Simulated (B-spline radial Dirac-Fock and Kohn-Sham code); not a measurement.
**X-ray scattering factor of Pu⁸⁸⁺**

System: Pu⁸⁸⁺ in the configuration [He] 2s2 2p2.

These are calculated numbers from a radial B-spline solver; the model is Dirac-Fock orbitals of the configuration average with a finite nucleus. f₀ is the Fourier transform of the spherical electron density, S the Waller-Hartree incoherent function, and s = sin θ/λ. The electron scattering factor follows from the Mott-Bethe formula f_e = 0.023934 Å⁻¹·(Z − f₀)/s².

```
s (Å⁻¹)     f₀      S  f_e (Å)
      0  6.000  0.000        –
   0.07  6.000  0.001  429.837
   0.08  5.999  0.001  329.095
    0.1  5.999  0.001  210.622
   0.13  5.998  0.002  124.629
   0.16  5.997  0.004   82.275
   0.19  5.996  0.005   58.346
   0.24  5.994  0.008   36.568
    0.3  5.991  0.013   23.404
   0.37  5.987  0.020   15.387
   0.46  5.979  0.031    9.956
   0.57  5.968  0.047    6.485
   0.71  5.951  0.073    4.180
   0.88  5.925  0.111    2.722
    1.1  5.883  0.172    1.743
   1.36  5.823  0.260    1.141
   1.69  5.730  0.393    0.740
    2.1  5.592  0.590    0.480
   2.61  5.388  0.872    0.311
   3.24  5.098  1.258    0.203
   4.03  4.695  1.765    0.132
      5  4.178  2.368    0.086
   6.21  3.557  3.017    0.056
```

f₀ starts at the number of electrons, 6. The sum of ⟨r²⟩ over the electrons is 0.01328 bohr². For an ion f_e diverges as s goes to zero, because of the net charge.
